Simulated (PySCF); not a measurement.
Molecule: `C=[CH][AlH2-][O+](C)C`, C₄H₁₁AlO.

Numbering as in the mapped SMILES `[CH2:1]=[CH:2][AlH2-:3][O+:4]([CH3:5])[CH3:6]`. Hydrogens are named by the atom that carries them. Ha(C1) is cis to Al3; Hb(C1) is trans to Al3.

Geometry PBE0-D3(BJ)/def2-SVP throughout; GIAO in PySCF 2.14.0 with density-fitted response routines, gas phase, one conformer, non-relativistic; equivalent atoms averaged; functional PBE0.

Problem. How do the absolute shieldings σ depend on the basis set? (a selection of nuclei; ppm; last column core-seconds on shared hosts with different chips, so compare them loosely)

Solution. 
```tsv
basis set	functions	C2	C1	C5/C6	Al3	O4	H(C2)	Hb(C1)	Ha(C1)	H(Al3)	core-s
STO-3G	45	101.7	121.2	180.6	419.3	406.6	26.38	27.15	27.24	31.07	4.2
6-31G	80	55.4	61.6	140.9	451.1	338.9	25.57	25.81	25.90	27.63	8.2
6-31G*	110	54.5	58.2	136.4	447.7	332.2	25.39	25.61	25.73	27.22	11
def2-SVP	143	47.1	53.7	135.9	440.0	336.9	24.64	24.83	25.10	27.09	15
pcSseg-1	164	27.0	35.2	122.7	400.7	332.9	24.46	24.59	24.93	27.13	29
6-311+G(2d,p)	236	30.9	40.9	125.9	400.8	324.8	24.67	24.73	25.14	27.09	31
def2-TZVP	258	30.0	39.5	125.1	401.0	323.5	24.61	24.73	25.10	27.08	38
```

Problem. Which nucleus among those listed moves most, in ppm?

Solution. C1 (terminal =CH2 carbon): from 35.2 ppm with pcSseg-1 to 121.2 ppm with STO-3G. The smallest spread is 1.92 ppm, at H(C2). Proton shifts span only some 12 ppm, so a few tenths of a ppm matter as much there as several ppm in carbon.

Problem. Taking the largest basis, def2-TZVP (258 functions), as the yardstick, rank the others by their worst heavy-atom deviation.

Solution. 6-311+G(2d,p) 1.4 ppm (236 functions), pcSseg-1 9.4 ppm (164 functions), def2-SVP 39.0 ppm (143 functions), 6-31G* 46.7 ppm (110 functions), 6-31G 50.1 ppm (80 functions), STO-3G 83.1 ppm (45 functions).

A small basis that lands close on one nucleus may do so by chance; judge by the trend and by all nuclei.
